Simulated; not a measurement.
All-electron atom: Er II in [Xe] 4f11 6s2 (not the ground configuration). Calculated with a radial shooting solver on a logarithmic mesh with Libxc functionals: scalar-relativistic Kohn-Sham, PBE, spin-unpolarised, spherical densities, point nucleus.

Radial electron density D(r) = 4 pi r^2 rho(r):

r (bohr)   D(r) (e/bohr)
0.0009992          5.329
0.001354           8.602
0.001835           13.65
0.002487           21.15
0.003371           31.76
0.004568           45.69
0.006192           62.07
0.008459           78.54
0.01146            89.49
0.01554            91.07
0.02106            84.67
0.02854            81.42
0.03867            94.36
0.05241            116.9
0.07104            119.7
0.09627            98.59
0.1305             96.22
0.1768             109.7
0.2397             81.44
0.3248             50.29
0.4402             58.86
0.5966             49.48
0.8085             25.16
1.105              14.24
1.497              8.005
2.029              2.956
2.75               1.195
3.726             0.6534
5.05              0.1978
6.844            0.02261
9.276          0.0007076

D(r) has 4 maxima, at r = 0.0140, 0.0630, 0.175, 0.473 bohr, and minima at 0.0268, 0.114, 0.338 bohr, inside which lie 1.92, 11.08, 29.60 electrons.

Run time: the calculation behind this took 0.12 s (wall time) on one thread (processor not recorded).
